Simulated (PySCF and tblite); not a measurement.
Values are calculated unless marked as measured or tabulated.
**Planar inversion: stationary points, barriers and rates**

System: C5H10N2, numbered as in [H]/[N:7]=[CH:6]\[C:4](=[N:3]\[CH2:2][CH3:1])[CH3:5].

Motion: planar inversion at N7 (torsion C4–C6–N7–H from 0° to -180°). Geometries: GFN2-xTB; energies: revPBE/pcSseg-1 + D3(BJ); zero-point and thermal terms from GFN2-xTB harmonic modes (soft modes blended into free rotors). Rates follow Eyring's equation with the number of equivalent paths and no tunnelling. (PySCF 2.14 with density fitting, tblite 0.8.)

```csv
point,symmetry,E(GFN2) kcal/mol,E(DFT) kcal/mol,ZPE change kcal/mol,lowest mode cm⁻¹,dipole D
start,Cs,0.0,0.0,0.00,47,3.57
saddle,Cs,25.2,31.4,-2.11,1112i,1.20
end,C1,5.6,6.6,-0.43,39,2.92
```

- Electronic barrier: 31.4 kcal/mol
- Barrier with zero-point energy: 29.3 kcal/mol
- ΔH‡ (298 K): 29.4 kcal/mol
- ΔS‡ (298 K, symmetry apart): 0.8 cal/(mol K)
- Paths: 1 equivalent path
- End point: a different minimum
- Mean lifetime of the start against this motion at 298 K: 12 years
- Cost: 5 min on 1 thread of AMD EPYC, on a host shared with other jobs (rough), peak memory 0.65 GiB, launched as `OMP_NUM_THREADS=1 python ens_run.py task.json out`

```json
{"T/K": "298", "ΔG‡ kcal/mol": "29.1", "k s⁻¹": "2.7×10⁻⁹", "ΔG kcal/mol": "6.1", "k back s⁻¹": "3.8×10⁻⁵"}
{"T/K": "350", "ΔG‡ kcal/mol": "29.1", "k s⁻¹": "4.8×10⁻⁶", "ΔG kcal/mol": "6.1", "k back s⁻¹": "0.015"}
{"T/K": "400", "ΔG‡ kcal/mol": "29.1", "k s⁻¹": "0.0011", "ΔG kcal/mol": "6.0", "k back s⁻¹": "1.1"}
{"T/K": "500", "ΔG‡ kcal/mol": "29.0", "k s⁻¹": "2.1", "ΔG kcal/mol": "6.0", "k back s⁻¹": "458"}
```

ΔG and ΔG‡ leave out symmetry numbers and mirror images; rates count paths: 1 out, 0.5 back.

In real samples N–H and O–H hydrogens exchange between molecules, which also interchanges these forms.
